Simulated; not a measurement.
Name a neutral molecule of Al, C, O, Si and H with size of the dipole moment (PBE/def2-TZVPP) between 1.35 and 1.65 D and HOMO–LUMO gap (B3LYP/def2-TZVPP) between 6.95 and 7.25 eV (PBE0-D4/def2-TZVP geometry).

`C[O][Al]([OH])[O][SiH3]` (1.45 D, 7.10 eV). Other molecules can fit too; these were computed, each in one conformer that needn't be the lowest.

B3LYP here is the variant with VWN-RPA as its local correlation; programs differ in this.

Wall time of a run on this molecule: PBE0-D4/def2-TZVP vibrational analysis, 93 s. It ran on one NVIDIA H100 GPU, with 2 threads of AMD EPYC 7R13. Shared host and GPU; development build.
